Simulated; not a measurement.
The polonium ion Po21+, 63 electrons, occupied as [Kr] 4d10 4f14 5s2 5p1 (the NIST ground configuration). Calculated with a radial shooting solver on a logarithmic mesh with Libxc functionals: Dirac Kohn-Sham, PBE, spin-unpolarised, spherical densities, point nucleus; open shells are shared between the two j in proportion to 2j + 1.

Radial electron density D(r) = 4 pi r^2 rho(r):

```
   r/bohr * D(r) (the largest magnitude, 158, reaches the edge; | marks zero)
 0.001013 |    *
  0.00116 |     *
 0.001319 |      *
 0.001511 |        *
 0.001731 |          *
 0.001967 |           *
 0.002254 |              *
 0.002562 |                *
 0.002935 |                   *
 0.003336 |                      *
 0.003821 |                         *
 0.004378 |                            *
 0.004976 |                               *
 0.005701 |                                   *
 0.006479 |                                     *
 0.007423 |                                        *
 0.008437 |                                         *
 0.009666 |                                          *
  0.01107 |                                          *
  0.01259 |                                         *
  0.01442 |                                        *
  0.01639 |                                       *
  0.01878 |                                     *
  0.02134 |                                     *
  0.02445 |                                      *
  0.02801 |                                         *
  0.03184 |                                             *
  0.03648 |                                                 *
  0.04146 |                                                    *
   0.0475 |                                                      *
  0.05398 |                                                     *
  0.06185 |                                                 *
  0.07085 |                                             *
  0.08053 |                                           *
  0.09226 |                                           *
   0.1049 |                                              *
   0.1201 |                                                  *
   0.1365 |                                                   *
   0.1564 |                                                *
   0.1792 |                                         *
   0.2037 |                                 *
   0.2334 |                             *
   0.2652 |                              *
   0.3039 |                                 *
   0.3454 |                                  *
   0.3957 |                               *
   0.4533 |                         *
   0.5152 |                  *
   0.5903 |           *
   0.6709 |       *
   0.7686 |    *
   0.8736 |  *
    1.001 |*
    1.147 |*
    1.303 *
    1.493 *
    1.697 *
    1.944 *
     2.21 *
```

D(r) has 4 maxima, at r = 0.0103, 0.0479, 0.133, 0.340 bohr, and minima at 0.0207, 0.0852, 0.245 bohr, inside which lie 2.05, 10.99, 30.38 electrons.

Timing: the calculation behind this took 0.2 s on one thread (processor not recorded).
